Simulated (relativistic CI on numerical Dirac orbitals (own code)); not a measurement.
## Ts LXXX: q coefficients and field-shift factors

Computed by Dirac-Coulomb-Breit CI, orbitals from a KLI potential per configuration, derivatives by finite differences, unscaled Slater integrals, QED left out (own radial code, finite nucleus).

Configurations in the expansion (outside the closed core [Ar] 3d10): 4s2.4p6.4d2, 4s2.4p6.4d.4f, 4s2.4p5.4d3, 4s.4p6.4d2.4f, 4s2.4p6.4f.5s, 4s2.4p6.4d.5s, 4s2.4p6.4f2, 4s.4p6.4f3. Double excitations out of closed p, d and f shells are left out; levels of such configurations are missing from the list, as are those of other unlisted configurations, and high levels can miss mixing partners.

With x = (α/α₀)² − 1 an excitation energy changes as ω = ω₀ + qx; K = 2q/ω₀ is the relative enhancement. Terms are leading LS components, so labels can repeat. The field-shift factor is F = δν/δ⟨r²⟩ for the transition from the lowest level.

Lowest level 4s2.4p6.4d2 3F_2.

```tsv
Level	ω₀ (cm⁻¹)	q (cm⁻¹)	K	F (GHz/fm²)
4s2.4p6.4d2 3P_0	143714	12840	0.179	18.3
4s2.4p6.4d2 3F_3	1597045	1.709e+06	2.14	721
4s2.4p6.4d2 3P_2	1658038	1.71e+06	2.06	728
4s2.4p6.4d2 3P_1	1685063	1.716e+06	2.04	732
4s2.4p6.4d2 1G_4	1685827	1.708e+06	2.03	730
4s2.4p5.4d3 3D°_2	2681802	301500	0.225	803
4s2.4p5.4d3 3P°_1	2735121	316500	0.231	824
4s2.4p5.4d3 3P°_0	2736971	302100	0.221	825
4s2.4p5.4d3 3F°_3	2754106	299100	0.217	800
4s2.4p6.4d2 3F_4	3243080	3.42e+06	2.11	1450
4s2.4p6.4d2 1D_2	3294316	3.424e+06	2.08	1460
4s2.4p6.4d2 1S_0	3429380	3.426e+06	2	1470
4s2.4p5.4d3 5F°_3	4204674	2.002e+06	0.952	1510
```

At this charge energies of transitions that change n are usually good to better than 1 %, and those within a shell (Δn = 0) to a few per cent.
